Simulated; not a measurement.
Isoelectronic series with 37 electrons, all held in the configuration [Kr] 5s1, which need not be the ground one along the series. Method: Dirac Kohn-Sham, PBE, spin-unpolarised, spherical densities, point nucleus; computed with a radial shooting solver on a logarithmic mesh with Libxc functionals. Total energies (hartree) and mean radii <r> (bohr):

| ion | E (hartree) | 5s1/2 | 4p3/2 | 4p1/2 | 4s1/2 |
|---|---|---|---|---|---|
| Rb | -2981.45270 | 5.247 | 1.740 | 1.701 | 1.456 |
| Zr3+ | -3597.22144 | 2.857 | 1.334 | 1.307 | 1.194 |
| Tc6+ | -4277.34809 | 2.158 | 1.102 | 1.080 | 1.016 |
| Pd9+ | -5022.48259 | 1.769 | 0.9466 | 0.9259 | 0.8866 |
| In12+ | -5833.51812 | 1.510 | 0.8323 | 0.8127 | 0.7875 |
| Te15+ | -6711.51916 | 1.322 | 0.7441 | 0.7249 | 0.7087 |
| Cs18+ | -7657.7064 | 1.178 | 0.6735 | 0.6545 | 0.6442 |
| Ce21+ | -8673.4582 | 1.063 | 0.6155 | 0.5965 | 0.5903 |
| Pm24+ | -9760.3209 | 0.9690 | 0.5669 | 0.5477 | 0.5444 |
| Gd27+ | -10920.0234 | 0.8901 | 0.5255 | 0.5061 | 0.5049 |
| Ho30+ | -12154.4976 | 0.8228 | 0.4898 | 0.4699 | 0.4704 |
| Yb33+ | -13465.9039 | 0.7646 | 0.4586 | 0.4383 | 0.4399 |
| Ta36+ | -14856.6618 | 0.7138 | 0.4311 | 0.4103 | 0.4129 |
| Os39+ | -16329.4883 | 0.6688 | 0.4066 | 0.3853 | 0.3885 |
| Au42+ | -17887.4449 | 0.6288 | 0.3847 | 0.3628 | 0.3666 |
| Pb45+ | -19533.9951 | 0.5928 | 0.3650 | 0.3424 | 0.3466 |
| At48+ | -21273.0777 | 0.5602 | 0.3471 | 0.3238 | 0.3284 |
| Ra51+ | -23109.1974 | 0.5306 | 0.3309 | 0.3068 | 0.3116 |
| Pa54+ | -25047.5422 | 0.5034 | 0.3160 | 0.2911 | 0.2960 |
| Pu57+ | -27094.1344 | 0.4784 | 0.3023 | 0.2765 | 0.2816 |
| Bk60+ | -29256.0299 | 0.4553 | 0.2897 | 0.2629 | 0.2682 |

Cost: 21 timed runs behind this took 0.14 to 0.17 s of wall time each (median 0.15 s), on one thread (processor not recorded).
